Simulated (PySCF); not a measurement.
Compound: CF3CH(OH)Ph, C8H7F3O.
Numbering: `[OH:1][C@@H:2]([c:3]1[cH:4][cH:5][cH:6][cH:7][cH:8]1)[C:9]([F:10])([F:11])[F:12]`

Geometry (PBE0-D3(BJ)/def2-SVP, Å), atoms numbered from 1 in this order:
```xyz
19
C8H7F3O angstrom
O     -1.7775   -0.2320   -1.7223
C     -1.3488   -0.6684   -0.4702
C      0.0675   -0.2228   -0.2191
C      0.5622    0.9211   -0.8483
C      1.8583    1.3566   -0.5820
C      2.6631    0.6579    0.3168
C      2.1704   -0.4835    0.9480
C      0.8770   -0.9234    0.6780
C     -2.2916   -0.1239    0.6035
F     -2.0186   -0.6375    1.8012
F     -2.2507    1.1995    0.6960
F     -3.5573   -0.4648    0.2934
H     -2.7126   -0.4482   -1.8139
H     -1.4049   -1.7708   -0.3708
H     -0.0771    1.4553   -1.5525
H      2.2427    2.2498   -1.0803
H      3.6793    1.0017    0.5239
H      2.7977   -1.0379    1.6498
H      0.4920   -1.8200    1.1706
```

NICS is the negative of the GIAO shielding at a point without a nucleus: at the ring centre (0) and 1 Å above and below it (1); zz is the component along the ring normal. Level: GIAO PBE0/pcSseg-1 (PySCF, non-relativistic, gas phase) on the PBE0-D3(BJ)/def2-SVP geometry, one conformer.

Ring bond lengths (Å), with Mayer bond orders in brackets: C3–C4 1.396 (1.41), C4–C5 1.393 (1.43), C5–C6 1.394 (1.43), C6–C7 1.394 (1.43), C7–C8 1.393 (1.44), C8–C3 1.397 (1.38).

**Question.** What do the NICS probes read (ppm)?

**Answer.** 
| ring | type | NICS(0) | NICS(1), two faces | NICS(1)zz, two faces | rms pucker (Å) | centre to ring atoms, mean (Å) |
| --- | --- | --- | --- | --- | --- | --- |
| C3–C4–C5–C6–C7–C8 | 6-membered carbocycle; formal bonds all aromatic | -8.6 | -11.3 / -11.4 | -28.1 / -29.0 | 0.00 | 1.39 |

**Question.** What do they say, and how far can they be read as aromaticity?

**Answer.** 
- C3–C4–C5–C6–C7–C8: mean NICS(1)zz -28.6 ppm, shielded. The ring is flat and has no four-coordinate atom; by the NICS criterion it is aromatic.

**Question.** How equal are the bonds by HOMA? Use HOMA with the parameters of Krygowski (1993).

**Answer.** 
- C3–C4–C5–C6–C7–C8: HOMA 0.99 = 1 − EN − GEO, with mean bond length 1.394 Å, EN = α(Ropt − mean)² = 0.011 and GEO = α × variance = 0.001. The geometric and the magnetic index point the same way.

**Question.** What field does 7.05 T along the ring normal induce along that normal at the second NICS(1) probe listed for ring C3–C4–C5–C6–C7–C8, 1 Å off the ring?

**Answer.** NICSzz × B0 = -29.0 ppm × 7.05 T = -204 μT, against the applied field.

**Question.** How shielded are the nuclei of the rings and their hydrogens (means over atoms taken as equivalent)?

**Answer.** 
```json
{"atoms": "C3", "environment": "substituted aromatic carbon", "σ isotropic (ppm)": "46.5"}
{"atoms": "C4 (×2)", "environment": "aromatic CH carbon", "σ isotropic (ppm)": "50.8"}
{"atoms": "C5 (×2)", "environment": "aromatic CH carbon", "σ isotropic (ppm)": "50.8"}
{"atoms": "C6", "environment": "aromatic CH carbon", "σ isotropic (ppm)": "49.4"}
{"atoms": "H15 (×2)", "environment": "aromatic hydrogen", "σ isotropic (ppm)": "23.49"}
{"atoms": "H16 (×2)", "environment": "aromatic hydrogen", "σ isotropic (ppm)": "23.69"}
{"atoms": "H17", "environment": "aromatic hydrogen", "σ isotropic (ppm)": "23.72"}
```

**Question.** How do the values depend on the level or the medium?

**Answer.** 
```csv
level,"NICS(0), C3–C4–C5–C6–C7–C8","mean NICS(1)zz, C3–C4–C5–C6–C7–C8"
"PBE0/pcSseg-1, gas",-8.6,-28.6
"PBE0/pcSseg-2, gas",-8.4,-29.0
```

The geometry is the same throughout.

The run took 28 s wall, 68 s CPU on 2 threads of an Intel Xeon Platinum 8375C at 2.90 GHz, on a shared host, and the process peaked at 1.9 GiB of memory. This is the whole shielding run at PBE0/pcSseg-1, SCF included.
